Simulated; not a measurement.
Gas-phase electronic energies from the program, PBE0-D4/def2-TZVP geometries. CCSD(T)/CBS adds triple-zeta CCSD(T) − MP2 to the extrapolated MP2 energy (def2 sets, frozen cores). DFT in def2-TZVPP. Elements past krypton have def2 core potentials. For Sn outer-core shells are correlated without core-valence functions, which leaves a few kJ/mol of doubt a bond. Each species was taken in one conformer, which may not be the lowest.

Consider the ligand exchange at the Sn–C bond: `N=C[CH2][SnH3]` + `CCS` → `CC[S][SnH3]` + `CC=N`.

```json
{"species": "`N=C[CH2][SnH3]`", "PBE0-D4 energy (Eh)": "-349.32922"}
{"species": "`CCS`", "PBE0-D4 energy (Eh)": "-477.82231"}
{"species": "`CC[S][SnH3]`", "PBE0-D4 energy (Eh)": "-693.33400"}
{"species": "`CC=N`", "PBE0-D4 energy (Eh)": "-133.84414"}
```

Q: Work out ΔE.

A: ΔE = (-693.33400) + (-133.84414) − (-349.32922) − (-477.82231) = -0.02661 Eh = -69.9 kJ/mol. CCSD(T)/CBS gives -68.7 kJ/mol.

Largest T1 diagnostic among the species: 0.013.

In def2-TZVPP, CCSD(T) changes the Hartree–Fock value by +9.7 kJ/mol (the triples alone add +0.1 kJ/mol) and MP2 changes it by +9.6 kJ/mol.

Wall-clock times of runs on species here (8 to 12 atoms): PBE0-D4/def2-TZVPP single point (4 runs), 1.1 to 3.6 s each; CCSD(T)/def2-TZVPP single point (4 runs), 12 s to 4.3 min each. They ran on 2 to 4 threads of Arm Neoverse V1 or Intel Xeon Platinum 8259CL (where recorded). Some hosts were shared, and the program was a development build.
